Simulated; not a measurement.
Isolated molecules relaxed with PBE0-D4/def2-TZVP; ΔE leaves out vibrations. CBS: MP2 limit from def2 TZ/QZ plus the TZ coupled-cluster correction, frozen cores. DFT in def2-TZVPP. B3LYP here is the variant with VWN-RPA as its local correlation; programs differ in this. Scalar relativity is left out up to krypton. Each species was taken in one conformer, which may not be the lowest.

Reaction (redistribution): `B[CH](C)[ZnH]` + `COCBF` → `BBCOC` + `C[CH](F)[ZnH]`

```json
{"level": "r2SCAN-D4", "ΔE (kcal/mol)": "69.4"}
{"level": "PBE0-D4", "ΔE (kcal/mol)": "69.4"}
{"level": "B3LYP-D4", "ΔE (kcal/mol)": "67.7"}
{"level": "ωB97X-V", "ΔE (kcal/mol)": "67.1"}
{"level": "B2PLYP", "ΔE (kcal/mol)": "70.0"}
{"level": "B3LYP", "ΔE (kcal/mol)": "66.5"}
{"level": "SCS-MP2/def2-TZVPP", "ΔE (kcal/mol)": "73.3"}
{"level": "CCSD/CBS(def2)", "ΔE (kcal/mol)": "70.4"}
```

(1) What does CCSD(T)/CBS give? (Best estimate.)

Largest T1 diagnostic among the species: 0.014.

## Answers

(1) The calculation gave: +71.7 kcal/mol. The listed levels differ from it by -2.3, -2.3, -4.0, -4.6, -1.7, -5.2, 1.6, -1.3 kcal/mol.

The D4 term adds +1.2 kcal/mol with B3LYP and +0.6 kcal/mol with PBE0; it sums over pairs of atoms, weighted by their polarisabilities, and B3LYP, whose exchange is more repulsive, gets the larger term. In def2-TZVPP, CCSD(T) changes the Hartree–Fock value by +5.9 kcal/mol (the triples alone add +1.2 kcal/mol) and MP2 by +9.5 kcal/mol. From PBE to PBE0 (25 % exact exchange), in def2-TZVPP and without D4, ΔE moves by +2.0 kcal/mol.

Wall times of runs on species here (9 to 13 atoms): PBE0-D4/def2-TZVPP single point (4 runs), 2.2 to 3.4 s each; r2SCAN-D4/def2-TZVPP single point (4 runs), 3.9 to 5.5 s each; wB97X-V/def2-TZVPP single point (4 runs), 6 to 8.5 s each; CCSD(T)/def2-TZVPP single point (2 runs), 2.2 to 2.9 min each. They ran on 4 threads of various AMD EPYC and Arm Neoverse processors. The hosts were shared with other jobs. The program was a development build.
